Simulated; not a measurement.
The numbers below are computed, except where a source is named.
Question: All-electron atom: Rf3+ in [Rn] 5f14 7s1. Level of theory: scalar-relativistic Kohn-Sham, PBE, spin-polarised, spherical densities, finite nucleus; open shells are filled with parallel spins first (spin-orbit coupling, left out, can overturn this in heavy ions); Fermi nuclear charge, rms radius 5.95 fm (estimated from 0.836 A^(1/3) + 0.57 fm) (a radial shooting solver on a logarithmic mesh with Libxc functionals). Some entries of the table are withheld. Estimate them.

| orbital | occ. | eigenvalue (Ry) | <r^2> (bohr^2) | r(max) (bohr) |
|---|---|---|---|---|
| 1s up | 1 | -11588.82 | 0.0001812 | 0.006353 |
| 1s down | 1 | -11588.82 | 0.0001812 | 0.006353 |
| 2s up | 1 | -2279.025 | 0.002660 | 0.03947 |
| 2s down | 1 | -2279.024 | 0.002660 | 0.03947 |
| 2p up | 3 | -1796.353 | 0.002577 | 0.03521 |
| 2p down | 3 | -1796.352 | 0.002577 | 0.03521 |
| 3s up | 1 | -598.7640 | 0.01713 | 0.1129 |
| 3s down | 1 | -598.7636 | 0.01713 | 0.1129 |
| 3p up | 3 | -468.3196 | 0.01949 | 0.1190 |
| 3p down | 3 | -468.3193 | 0.01949 | 0.1190 |
| 3d up | 5 | -376.1560 | 0.01645 | 0.09804 |
| 3d down | 5 | -376.1556 | 0.01645 | 0.09804 |
| 4s up | 1 | -164.6849 | 0.07716 | 0.2503 |
| 4s down | 1 | -164.6842 | 0.07716 | 0.2503 |
| 4p up | 3 | -122.3130 | 0.09384 | 0.2739 |
| 4p down | 3 | -122.3120 | 0.09384 | 0.2739 |
| 4d up | 5 | -87.18142 | 0.1012 | 0.2764 |
| 4d down | 5 | -87.18041 | 0.1012 | 0.2764 |
| 4f up | 7 | -52.58692 | 0.09405 | 0.2350 |
| 4f down | 7 | -52.58604 | 0.09404 | 0.2350 |
| 5s up | 1 | -40.57774 | 0.3085 | 0.5051 |
| 5s down | 1 | -40.57678 | 0.3085 | 0.5051 |
| 5p up | 3 | -26.82401 | 0.4038 | 0.5695 |
| 5p down | 3 | -26.82298 | 0.4038 | 0.5695 |
| 5d up | 5 | -14.55385 | 0.5375 | 0.6318 |
| 5d down | 5 | -14.55206 | 0.5374 | 0.6318 |
| 6s up | 1 | -7.76775 | 1.446 | 1.046 |
| 6s down | 1 | -7.76078 | 1.443 | 1.046 |
| 6p up | 3 | -4.52025 | 2.314 | 1.277 |
| 6p down | 3 | -4.50177 | 2.293 | 1.275 |
| 5f up | 7 | -3.37960 | 1.046 | 0.7414 |
| 5f down | 7 | -3.37409 | 1.039 | 0.7412 |
| 7s up | 1 | -2.08920 | 8.093 | 2.468 |
| 7s down | 0 | -2.01323 | 7.937 | 2.460 |
| 6d up | 0 | -1.99674 | (1) | 1.781 |
| 6d down | 0 | -1.94401 | (2) | 1.760 |
| 7p up | 0 | -1.44523 | 13.27 | 3.187 |

Answer: 
(1) 6d up <r^2> (bohr^2): 5.167
(2) 6d down <r^2> (bohr^2): 5.016

Time and hardware: the calculation behind this needed 0.4 s of wall time on one thread (processor not recorded).
